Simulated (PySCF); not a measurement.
C2H9F3GeSi2.
Z-matrix (Å and degrees, PBE0-D3(BJ)/def2-SVP geometry), rows numbered from 1:
```
F 
C   1  1.3394
F   2  1.3367  1  107.16
F   2  1.3420  1  107.06  3   114.48
C   2  1.5012  1  111.81  3  -123.25
Si  5  1.9065  2  115.37  1   -53.80
Si  6  2.3419  5  112.73  2   -52.25
Ge  7  2.3841  6  109.31  5  -170.51
H   5  1.1004  2  107.79  1  -176.36
H   5  1.1009  2  108.03  1    67.78
H   6  1.4958  5  106.49  2  -172.45
H   6  1.4939  5  109.59  2    70.65
H   7  1.4944  6  110.38  5    68.95
H   7  1.4968  6  109.42  5   -50.92
H   8  1.5407  7  110.28  6    61.47
H   8  1.5408  7  110.31  6   -57.95
H   8  1.5402  7  110.99  6  -178.20
```

Level: PBE0/pcSseg-1 in PySCF, non-relativistic, on one gas-phase PBE0-D3(BJ)/def2-SVP geometry that isn't relaxed in the solvent. The solvent is an IEF-PCM continuum (cavity from Bondi-type radii × 1.2). Only the electrostatic response of the medium enters. Spin–orbit coupling is left out although an atom past zinc is present.

| run | E − E(gas) (kcal/mol) | HOMO (eV) | HOMO–LUMO gap (eV) | dipole (D) |
| --- | --- | --- | --- | --- |
| gas | 0.00 | -8.12 | 7.81 | 1.84 |
| P | -2.72 | -7.88 | 7.84 | 2.40 |
| Q | -1.92 | -7.93 | 7.83 | 2.21 |

Question: The runs were made in chloroform and water. Which run belongs to which solvent?

Answer: P = water, Q = chloroform. The dielectric constants are 4.711 (chloroform), 78.36 (water), and the energy falls further as ε rises. In this model the ground state sees the solvent through ε alone.

Question: How constant is the ratio of the lowering to (ε − 1)/(2ε + 1)?

Answer: 
| solvent | (ε − 1)/(2ε + 1) | E − E(gas) (kcal/mol) | ratio (kcal/mol) | polarisation term (kcal/mol) |
| --- | --- | --- | --- | --- |
| chloroform | 0.356 | -1.92 | -5.4 | -2.10 |
| water | 0.490 | -2.72 | -5.5 | -3.10 |

The ratio changes by +2.8 % in size from chloroform to water. The polarisation term is half the interaction of the solute with the induced surface charges.

Hardware: Arm Neoverse V1, one thread, shared host with 32 logical CPUs at a one-minute load of 18. Cost: 43 s of wall time, 1.2 GiB resident at most. This is the whole shielding run at PBE0/pcSseg-1 in water, SCF included.
